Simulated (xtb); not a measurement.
Species: CH2OS, SMILES `O=CS` (charge 0, multiplicity 1).

Problem. Give a relaxed geometry from GFN2-xTB (xtb).

Solution. This is not unique; one that fits is the end point of this relaxation (other conformers can exist; outside a Z-matrix the atoms follow the SMILES, hydrogens last).
Z-matrix (Å, degrees):
```
C
O 1 1.1916
H 1 1.0968 2 125.38
S 1 1.7564 3 110.06 2 -180.00
H 4 1.3334 1 95.97 3 -179.99
```
